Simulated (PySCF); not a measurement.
Excitations are Tamm–Dancoff values on a coarser integration grid. The basis has no diffuse functions, so Rydberg states are missing or too high.

Z-matrix (Å, degrees):
```
C
C 1 1.3612
H 2 1.0812 1 129.66
H 1 1.0918 2 123.34 3 12.64
Si 2 1.7919 3 144.95 1 140.25
H 5 1.4996 2 112.98 3 -30.45
Si 1 1.9879 4 117.46 2 177.56
H 7 1.5289 1 96.56 4 59.25
```
Charge 0, spin multiplicity 1.

Q: What dipole moment, S1 excitation (TDA) and LUMO does B3LYP-D3(BJ)/def2-TZVP // PBE0-D4/def2-TZVP (PySCF 2.14.0) give?

A: 
- dipole moment: 2.35 D
- S1 excitation (TDA): 3.08 eV
- LUMO: -2.06 eV
